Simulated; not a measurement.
Db5+, 100 electrons, occupied as [Rn] 5f14.

Method: scalar-relativistic Kohn-Sham, r2SCAN, spin-unpolarised, spherical densities, finite nucleus; meta-GGA in the generalised Kohn-Sham scheme; Fermi nuclear charge, rms radius 5.96 fm (estimated from 0.836 A^(1/3) + 0.57 fm); computed with a radial shooting solver on a logarithmic mesh with Libxc functionals.

Energy parts (hartree):
total: -39448.5811
kinetic: 49657.1136
electron-nucleus: -102656.0660
Hartree: 14152.0570
exchange-correlation: -601.6857

Orbitals (lengths in bohr, moments of r in powers of bohr):
[
 {"orbital": "1s", "occ.": "2", "eigenvalue (hartree)": "-5947.845", "<r>": "0.01105"},
 {"orbital": "2s", "occ.": "2", "eigenvalue (hartree)": "-1176.989", "<r>": "0.04633"},
 {"orbital": "2p", "occ.": "6", "eigenvalue (hartree)": "-922.7621", "<r>": "0.04520"},
 {"orbital": "3s", "occ.": "2", "eigenvalue (hartree)": "-311.4794", "<r>": "0.1202"},
 {"orbital": "3p", "occ.": "6", "eigenvalue (hartree)": "-242.7347", "<r>": "0.1278"},
 {"orbital": "3d", "occ.": "10", "eigenvalue (hartree)": "-194.9548", "<r>": "0.1173"},
 {"orbital": "4s", "occ.": "2", "eigenvalue (hartree)": "-87.18503", "<r>": "0.2571"},
 {"orbital": "4p", "occ.": "6", "eigenvalue (hartree)": "-64.81905", "<r>": "0.2832"},
 {"orbital": "4d", "occ.": "10", "eigenvalue (hartree)": "-46.52053", "<r>": "0.2925"},
 {"orbital": "4f", "occ.": "14", "eigenvalue (hartree)": "-28.65495", "<r>": "0.2806"},
 {"orbital": "5s", "occ.": "2", "eigenvalue (hartree)": "-22.42642", "<r>": "0.5173"},
 {"orbital": "5p", "occ.": "6", "eigenvalue (hartree)": "-15.19561", "<r>": "0.5905"},
 {"orbital": "5d", "occ.": "10", "eigenvalue (hartree)": "-8.75611", "<r>": "0.6751"},
 {"orbital": "5f", "occ.": "14", "eigenvalue (hartree)": "-2.83958", "<r>": "0.8849"},
 {"orbital": "6s", "occ.": "2", "eigenvalue (hartree)": "-5.09501", "<r>": "1.106"},
 {"orbital": "6p", "occ.": "6", "eigenvalue (hartree)": "-3.30245", "<r>": "1.363"},
 {"orbital": "6d", "occ.": "0", "eigenvalue (hartree)": "-1.79796", "<r>": "1.842"},
 {"orbital": "7s", "occ.": "0", "eigenvalue (hartree)": "-1.69024", "<r>": "2.401"}
]

The highest occupied level is 5f at -77.269 eV. For comparison, the ionisation energy in NIST's Atomic Spectra Database is 86 eV (theoretical). In exact Kohn-Sham theory the highest level is minus the ionisation energy, but local and semilocal functionals leave it too shallow, through self-interaction and a potential that decays too fast; potentials with the right tail come closer. The electron density at the nucleus is 2.136e+07 e/bohr^3 (large components only). Summed over all electrons, <r^2> = 39.54 bohr^2, which gives a Langevin (diamagnetic) susceptibility term of -31.3 x 10^-6 cm^3/mol.

Beside tabulated values, note that scalar-relativistic runs lack spin-orbit coupling.

Time and hardware: the run behind this took 0.1 s on one thread (processor not recorded).
